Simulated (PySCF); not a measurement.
Two species compared at the same levels of theory.

First species: C3H4N2OS.
SMILES: `COc1csnn1`

Second species: C3H4N2OS.
Bonds: C1–S2, S2–C3, C3–N4 (aromatic), N4–N5 (aromatic), N5–C6 (aromatic), C6–O7 (aromatic), C3–O7 (aromatic). Hydrogens: H8, H9, H10 on C1; H11 on C6.

Levels: B3LYP/def2-SVPD for dipole moment, HOMO energy, LUMO energy, HOMO–LUMO gap, static isotropic polarisability and electronic spatial extent ⟨r²⟩ about the centre of nuclear charge; TDDFT B3LYP/def2-SVPD for lowest singlet excitation; TDA B3LYP/def2-SVPD for lowest triplet excitation (Tamm–Dancoff); GFN2-xTB for rotational constant A and rotational constant C. Geometries: GFN2-xTB. Each species is one conformer at its optimised geometry, gas phase, non-relativistic unless stated. Electronic properties by PySCF.

The conformers computed, where there is a choice (atom-mapped SMILES and torsion angles):
- `[CH3:1][O:2][c:3]1[cH:4][s:5][n:6][n:7]1`: C1–O2–C3–C4 180°
- `[CH3:1][S:2][c:3]1[n:4][n:5][cH:6][o:7]1`: C1–S2–C3–N4 0°

Values for the first species:

```
Dipole moment                                                     : 2.18 D
HOMO energy                                                       : -6.93 eV
LUMO energy                                                       : -1.82 eV
HOMO–LUMO gap                                                     : 5.11 eV
Lowest singlet excitation                                         : 4.11 eV
Lowest triplet excitation (Tamm–Dancoff)                          : 3.20 eV
Static isotropic polarisability                                   : 70.9 au
Electronic spatial extent ⟨r²⟩ about the centre of nuclear charge : 865 bohr²
Rotational constant A                                             : 7.224 GHz
Rotational constant C                                             : 1.304 GHz
```

Question: Estimate the same properties for the second species, and the change in each.

Answer: 
```tsv
property	first	second	second less first
dipole moment	2.18 D	1.91 D	-0.27 D
HOMO energy	-6.93 eV	-6.77 eV	+0.16 eV
LUMO energy	-1.82 eV	-0.82 eV	+1.00 eV
HOMO–LUMO gap	5.11 eV	5.95 eV	+0.84 eV
lowest singlet excitation	4.11 eV	5.38 eV	+1.27 eV
lowest triplet excitation (Tamm–Dancoff)	3.20 eV	4.12 eV	+0.92 eV
static isotropic polarisability	70.9 au	71.9 au	+1.0 au
electronic spatial extent ⟨r²⟩ about the centre of nuclear charge	865 bohr²	853 bohr²	-12 bohr²
rotational constant A	7.224 GHz	6.194 GHz	-1.030 GHz
rotational constant C	1.304 GHz	1.326 GHz	+0.022 GHz
```

On the first: In wavenumbers S1 is 33100 cm⁻¹ (1 eV = 8065.54 cm⁻¹). In atomic units the dipole is 0.86 e·bohr (1 au = 2.5417 D).

On the second: The vertical singlet–triplet gap S1 − T1 is 1.26 eV (TDDFT singlet less Tamm–Dancoff triplet; S1: HOMO→LUMO+1, weight 0.96; T1: HOMO→LUMO, weight 0.91). The dipole matches unit charges of opposite sign 0.40 Å apart (1 e·Å = 4.8032 D).

Of two timed runs behind this (TDDFT B3LYP/def2-SVPD; inputs of 11 atoms), the shorter took 22 s of wall time and the longer 41 s, on one thread of Arm Neoverse V1 (where recorded). Some hosts were shared with other jobs, which can slow a run.
